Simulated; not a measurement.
Species: CBrF$_{3}$, charge 0, singlet. CBrF3 (SMILES FC(F)(F)Br).
B3LYP-D3(BJ)/def2-TZVP minimum from the program:
```
C
F 1 1.3292
F 1 1.3292 2 108.76
F 1 1.3292 2 108.76 3 118.30
Br 1 1.9489 2 110.17 3 -120.85
```

Total energies in hartree. Radicals and triplets start from unrestricted determinants; spin-orbit coupling is neglected. Correlated methods leave the cores frozen (noble-gas shells, and filled d and f shells in the p block). No relativity. Spin-orbit terms, left out, reach several kcal/mol for Br and I, and more for heavier atoms.

```csv
species,HF/cc-pVTZ,CCSD(T)/cc-pVTZ,HF/cc-pVQZ,CCSD(T)/cc-pVQZ,CCSD(T)/cc-pVDZ,CCSDT(Q)/cc-pVDZ
"1: CBrF3 (bromo(trifluoro)methane, SMILES FC(F)(Br)F)",-2908.77065,-2909.88794,-2908.80070,-2910.01676,-2909.41473,-2909.41710
2: F (doublet),-99.40552,-99.62036,-99.41377,-99.65026,-99.52757,-99.52776
3: C (triplet),-37.69157,-37.78076,-37.69331,-37.78654,-37.76038,-37.76071
4: Br (doublet),-2572.44509,-2572.60263,-2572.44802,-2572.62195,-2572.47590,-2572.47619
```

Work out the atomisation energy (electronic, to ground-state atoms) in kJ/mol: take Hartree-Fock from cc-pVQZ, extrapolate the CCSD(T) correlation energy as X^-3 (X = 3, 4), and add CCSDT(Q) - CCSD(T) in cc-pVDZ. 1 hartree = 2625.5 kJ/mol.


Species 1: correlation (64·(-1.21606) - 27·(-1.11729))/37 = -1.28814; step -0.00237; E1 = -2908.80070 + (-1.28814) + (-0.00237) = -2910.09121
Species 2: correlation (64·(-0.23649) - 27·(-0.21484))/37 = -0.25229; step -0.00019; E2 = -99.41377 + (-0.25229) + (-0.00019) = -99.66625
Species 3: correlation (64·(-0.09323) - 27·(-0.08919))/37 = -0.09618; step -0.00033; E3 = -37.69331 + (-0.09618) + (-0.00033) = -37.78982
Species 4: correlation (64·(-0.17393) - 27·(-0.15754))/37 = -0.18589; step -0.00029; E4 = -2572.44802 + (-0.18589) + (-0.00029) = -2572.63420
-1·E1 +3·E2 +1·E3 +1·E4 = 0.66844 hartree = 1755.0 kJ/mol.
